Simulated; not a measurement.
Mulliken charges of `[CH3][Zn][CH]=N` from PBE/def2-TZVPP (PBE0-D4/def2-TZVP geometry).

```tsv
atom	x (Å)	y (Å)	z (Å)	charge (e)
C1	-0.763	1.506	-1.065	-0.421
Zn2	0.086	-0.034	-0.246	0.173
C3	0.920	-1.578	0.645	-0.034
N4	0.844	-1.887	1.879	-0.254
H5	-0.016	2.223	-1.414	0.102
H6	-1.416	2.020	-0.355	0.099
H7	-1.370	1.206	-1.923	0.102
H8	1.528	-2.280	0.056	0.077
H9	0.275	-1.222	2.406	0.158
```

Problem. By hand: the dipole of these point charges (1 e Å = 4.8032 D).

Solution. Σ q r = (-0.030, 0.074, -0.084) e Å, of length 0.116 e Å = 0.56 D.

Problem. How does the dipole of the full density compare? (Estimate.)

Solution. The program gave: (-0.160, 0.327, -0.261) e Å, 2.15 D; the point charges give 0.26 times that, at 11° from its direction.

Point charges leave out the atoms' own dipoles, such as those of lone pairs, and Mulliken's split depends on the basis, so the two needn't agree.

Wall times of runs on this molecule (9 atoms): PBE0-D4/def2-TZVPP single point, 2.1 s; PBE0-D4/def2-TZVP relaxation, 21 s. They ran on 4 threads of Arm Neoverse V2. The hosts were shared with other jobs. The program was a development build.
